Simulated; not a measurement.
Reactions of CH4AlFS (`FC[S][AlH2]`).

Calculated with an electronic-structure code (gas phase, PBE0-D4/def2-TZVP geometries, no zero-point term in ΔE). CCSD(T)/CBS is the MP2 limit (def2-TZVPP, def2-QZVPP) plus CCSD(T) − MP2 in def2-TZVPP, frozen cores. This one scheme is used for every species, atoms too. Functionals use def2-TZVPP. No spin–orbit coupling; open shells (•) take unrestricted orbitals. Spin–orbit coupling would lower the free atoms: a little for Al, C, F, S. def2 core potentials past Kr. For Se, Sn outer-core shells are correlated without core-valence functions, so the limit isn't a true one: a few kJ/mol of doubt a bond, and 10 to 20 or more in all where bonds break to atoms. Scalar relativity is left out up to krypton. Each species was taken in one conformer, which may not be the lowest. Close contacts that the SMILES don't draw, and that count in the energies: Al···F 2.00 Å in `FC[S][AlH2]`; S···B 2.17 Å in `CBC(F)S`; Al···F 1.96 Å in `FC[S][AlH][F]`.

```json
{"reaction": "`FC[S][AlH2]` + `B[SeH]` → `B[Se]CF` + `[AlH2][SH]`", "CCSD(T)/CBS(def2) (eV)": "0.01"}
{"reaction": "`FC[S][AlH2]` + `OB1CC1` → `[AlH2][O]B1CC1` + `FCS`", "CCSD(T)/CBS(def2) (eV)": "?"}
{"reaction": "`FC[S][AlH2]` + `C#CC#CC` → `C#CC#[C][AlH2]` + `CSCF`", "CCSD(T)/CBS(def2) (eV)": "0.83"}
{"reaction": "`FC[S][AlH2]` + `CC(C)S[SiH3]` → `[CH3][AlH][S]CF` + `CCS[SiH3]`", "CCSD(T)/CBS(def2) (eV)": "-0.30"}
{"reaction": "`FC[S][AlH2]` + `[CH3][SnH]([CH3])[CH3]` → `[CH3][SnH]([CH3])[AlH2]` + `CSCF`", "CCSD(T)/CBS(def2) (eV)": "1.22"}
{"reaction": "`FC[S][AlH2]` + `CBC(F)S` → `CB[CH](F)[AlH2]` + `FCSS`", "CCSD(T)/CBS(def2) (eV)": "?"}
{"reaction": "`FC[S][AlH2]` + `NBBF` → `FC[S][AlH][F]` + `BBN`", "CCSD(T)/CBS(def2) (eV)": "-0.63"}
{"reaction": "`FC[S][AlH2]` → `[CH3][Al]([F])[SH]`", "CCSD(T)/CBS(def2) (eV)": "-3.45"}
{"reaction": "`FC[S][AlH2]` → `C[S][AlH][F]`", "CCSD(T)/CBS(def2) (eV)": "-2.73"}
{"reaction": "`FC[S][AlH2]` → Al• + C• + F• + 4 H• + S•", "CCSD(T)/CBS(def2) (eV)": "?"}
```

Problem. Fill in the missing values. (Estimate.)

Solution. Computed: `FC[S][AlH2]` + `OB1CC1` → `[AlH2][O]B1CC1` + `FCS`: -0.22 eV; `FC[S][AlH2]` + `CBC(F)S` → `CB[CH](F)[AlH2]` + `FCSS`: +1.19 eV; `FC[S][AlH2]` → Al• + C• + F• + 4 H• + S•: +26.56 eV.

Largest T1 diagnostic: 0.018, for Al•.

Wall times of runs on species here (5 to 15 atoms): PBE0-D4/def2-TZVPP single point (23 runs), 0.95 to 7.5 s each on 2 to 4 threads, plus one NVIDIA H100 GPU for one of the runs; PBE0-D4/def2-TZVP relaxation (23 runs), 7 s to 2 min each on 2 to 4 threads, plus one NVIDIA H100 GPU for one of the runs; CCSD(T)/def2-QZVPP single point (4 runs), 6.5 s to 3.2 min each on 2 threads, plus one NVIDIA H100 GPU for 2 of the runs; PBE0-D4/def2-TZVP vibrational analysis (17 runs), 31 s to 6.6 min each on 2 to 4 threads. They ran on various AMD EPYC, Arm Neoverse and Intel Xeon processors (where recorded). Some hosts and some GPUs were shared, and the program was a development build.
